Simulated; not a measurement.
Problem. Coherent X-ray form factor from a spherical all-electron density. Method: Dirac Kohn-Sham, RPBE, spin-unpolarised, spherical densities, finite nucleus; Fermi nuclear charge, rms radius of each element as measured or else 0.836 A^(1/3) + 0.57 fm; computed with a radial shooting solver on a logarithmic mesh with Libxc functionals.

sin(theta)/lambda (1/angstrom)  f0 (electrons)
0.05                                    98.144
0.1                                     95.708
0.15                                    92.036
0.2                                     87.580
0.25                                    82.778
0.3                                     77.976
0.4                                     69.166
0.5                                     61.836
0.6                                     55.859
0.8                                     46.769
1                                       40.140
1.25                                    33.880
1.5                                     28.865
2                                       21.148

The species is in the configuration that NIST lists as its ground one. Which atom or ion scatters so?

Solution. The nobelium ion No3+, [Rn] 5f13. Extrapolating in s^2 from the first two rows gives f0(0) = 99.0, near the electron count 99; among species with that count, the fall with angle is slower the higher Z, and the table is that of Z = 102; from so few rows the species is fixed only to a neighbour or two.

The calculation behind this needed 0.22 s on one thread of Arm Neoverse V2. The host was shared with other jobs, which can slow a run.
